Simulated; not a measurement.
Program: an electronic-structure code. Geometries: PBE0-D4/def2-TZVP. ΔE: electronic, gas phase. CCSD(T)/CBS is the MP2 limit (def2-TZVPP, def2-QZVPP) plus CCSD(T) − MP2 in def2-TZVPP, frozen cores. This one scheme is used for every species. Functionals use def2-TZVPP. Scalar relativity is left out up to krypton. One conformer a species, not always the lowest.

`[NH2][Zn][AlH][F]` + H₂S → `[NH2][Zn][SH]` + `[F][AlH2]`  (cleavage of the Zn–Al bond)

```tsv
level	ΔE (kJ/mol)	difference from CCSD(T)/CBS
PBE-D4	-45.6	15.3
BLYP-D4	-48.3	12.6
PBE0-D4	-51.7	9.2
r2SCAN0-D4	-59.1	1.8
PBE	-44.8	16.1
revPBE	-44.7	16.2
BLYP	-46.2	14.7
BHLYP	-57.6	3.3
MP2/def2-SVP	-60.7	0.2
CCSD(T)/def2-SVP	-51.3	9.6
CCSD(T)/CBS	-60.9	0
```

Largest T1 diagnostic among the species: 0.016.

From BLYP to BHLYP (50 % exact exchange), in def2-TZVPP and without D4, ΔE moves by −11.4 kJ/mol. Leaving LDA and LC-ωPBE aside and taking each functional with its dispersion term where it has one, the values, not all of them listed here, spread over 16.8 kJ/mol, from B97M-V to PBE-D4. At CCSD(T), def2-SVP lies +9.6 kJ/mol from the extrapolated value and def2-TZVPP +3.9 kJ/mol.

Wall-clock times of runs on species here (3 to 7 atoms): CCSD(T)/def2-SVP single point (2 runs), 0.15 s each; PBE0-D4/def2-TZVP vibrational analysis (4 runs), 2.9 s to 2.5 min each. They ran on 2 to 4 threads of Arm Neoverse V1 or Arm Neoverse V2 (where recorded). Some hosts were shared, so the times are rough. The program was a development build.
